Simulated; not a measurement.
Species: Ga19P19H44 rod of 8 cages, charge 0, multiplicity 1, gas phase. Level: PBE-D3(BJ)/def2-SVP.  1 Ha = 27.2114 eV.

```
state (all at the geometry of the parent)  total energy (Ha)
-----------------------------------------  -----------------
parent, N electrons                             -43070.24725
N − 1 electrons                                 -43070.02512
N + 1 electrons                                 -43070.31701
```

The Kohn–Sham HOMO–LUMO gap of the parent is 1.36 eV, and the atom farthest from the centroid lies 10.8 Å from it.

Task: Work out the vertical ionisation energy, the vertical electron affinity and the fundamental gap. Read what the fundamental gap exceeds the Kohn–Sham gap by as a charging energy e²/C, and give C and the radius of a conducting sphere of that capacitance.

Result: IE = E(N − 1) − E(N) = 0.22213 Ha = 6.04 eV. EA = E(N) − E(N + 1) = 0.06976 Ha = 1.90 eV. Both are measured against an electron at rest far away. Fundamental gap IE − EA = 4.14 eV. The basis has no diffuse functions, which puts the anion too high, so the affinity is too small and the gap too large. Charging energy U = 4.14 − 1.36 = 2.78 eV. C = e²/U = 0.1602 aF·eV / 2.78 eV = 0.058 aF. A sphere has C = 4πε₀R, so R = 14.40 eV·Å / U = 5.2 Å, against 10.8 Å to the farthest nucleus. The reading is a model: it holds as far as a semilocal functional adds the electron as a classical charge, and a dielectric around the species lowers U.
